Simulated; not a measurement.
Reactions of `N=C[CH2][GaH][NH2]`.

Gas-phase electronic energies from the program, PBE0-D4/def2-TZVP geometries. CCSD(T)/CBS is the MP2 limit (def2-TZVPP, def2-QZVPP) plus CCSD(T) − MP2 in def2-TZVPP, frozen cores. This one scheme is used for every species, atoms too. Functionals use def2-TZVPP. No spin–orbit coupling; open shells (•) take unrestricted orbitals. Spin–orbit coupling would lower the free atoms: a little for C; clearly for Ga. Bonds to Br, Ga, Ge, Se are less sure, by a few kJ/mol each and by 10 to 20 or more in all where they break to atoms, as the def2 sets lack core-valence functions. Scalar relativity is left out up to krypton. Each species was taken in one conformer, which may not be the lowest.

| reaction | CCSD(T)/CBS(def2) (kcal/mol) |
| --- | --- |
| `N=C[CH2][GaH][NH2]` + H–F → `[NH2][GaH][CH2]F` + `C=N` | 25.3 |
| `N=C[CH2][GaH][NH2]` + NH₃ → `[NH2][GaH][NH2]` + `CC=N` | ? |
| `N=C[CH2][GaH][NH2]` + `OCS` → `N=CSCO` + `[CH3][GaH][NH2]` | ? |
| `N=C[CH2][GaH][NH2]` + `NCS` → `N=CNCS` + `[CH3][GaH][NH2]` | -11.6 |
| `N=C[CH2][GaH][NH2]` + SiH₄ → `N=CC[SiH3]` + `[NH2][GaH2]` | ? |
| `N=C[CH2][GaH][NH2]` → 2 C• + Ga• + 7 H• + 2 N• | 1021.7 |
| `N=C[CH2][GaH][NH2]` + `C#[C][GeH2][SiH3]` → `C#[C][GeH2][GaH][NH2]` + `N=CC[SiH3]` | -5.3 |
| `N=C[CH2][GaH][NH2]` + H₂Se → `[NH2][GaH][SeH]` + `CC=N` | -26.7 |
| `N=C[CH2][GaH][NH2]` + HBr → `[NH2][GaH][Br]` + `CC=N` | -33.6 |
| `N=C[CH2][GaH][NH2]` + `O[SiH2]O` → `[NH2][GaH][O][SiH2]O` + `CC=N` | -20.7 |

Task: Fill in the missing values. (Estimate.)

Result: The calculation gave: `N=C[CH2][GaH][NH2]` + NH₃ → `[NH2][GaH][NH2]` + `CC=N`: -10.0 kcal/mol; `N=C[CH2][GaH][NH2]` + `OCS` → `N=CSCO` + `[CH3][GaH][NH2]`: -5.1 kcal/mol; `N=C[CH2][GaH][NH2]` + SiH₄ → `N=CC[SiH3]` + `[NH2][GaH2]`: +0.9 kcal/mol.

Largest T1 diagnostic: 0.014, for `[NH2][GaH2]`.

Wall-clock times of runs on species here (2 to 12 atoms): PBE0-D4/def2-TZVPP single point (23 runs), 0.15 to 3.8 s each on 2 to 4 threads, plus one NVIDIA H100 GPU for one of the runs; PBE0-D4/def2-TZVP vibrational analysis (17 runs), 1.2 s to 2.5 min each on 2 to 4 threads. They ran on various AMD EPYC, Arm Neoverse and Intel Xeon processors (where recorded). Some hosts and some GPUs were shared, so the times are rough. The program was a development build.
